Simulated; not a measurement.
Input (RPA@PBE/def2-QZVPP): A basis named .json is the Basis Set Exchange file of that set.

Input:
```yaml
crystal:
  periodic: [false, false, false]
  atoms:
    - {symbol: Zn, position_ang: [-0.33633296, -0.31685854, -0.43001165]}
    - {symbol: Cl, position_ang: [1.70736839, 0.63245292, -0.98389702]}
    - {symbol: Cl, position_ang: [-1.11383964, -0.07329080, 1.74274111]}
basis:
  gaussian:
    orbitals: def2-QZVPP.json
hamiltonian:
  xc: pbe
total_charge: -1
magnetization: {spin_polarized: true, initial_magnetization: 1}
correlation: {method: rpa, electrons: outside_noble_gas}
```

End of the output:

```
WARN dft: RAYON_NUM_THREADS=1 ignored (pool sized by the plan → 1); use --threads N
Functional definition: PBE
integrals: 0.67 GiB planned
1520 factors; integrals over basis functions are off by at most 5.3e-4 eV
mean field: 1.26 GiB planned
mean field evaluation 1: about -73451.9330 eV, gradient 3.8e1 eV
mean field evaluation 2: about -73451.9315 eV, gradient 3.8e1 eV
mean field evaluation 4: about -73454.4727 eV, gradient 7.4e0 eV
mean field evaluation 8: about -73454.6365 eV, gradient 2.1e-1 eV
mean field evaluation 16: about -73454.6367 eV, gradient 3.2e-5 eV
mean field -73454.63671155 eV, -2699.4081098083 hartree, gradient 7.5e-6 eV, S^2 0.751815; 0 other end points of the search recorded, 0 dependent functions left out
19 core orbitals not correlated
reference -73388.54765345 eV, -2696.9793817201 hartree; 14, 13 occupied and 207, 208 virtual orbitals, 1520 factors
Total energy: -73426.19351591 eV, -2698.3628416481 hartree
```
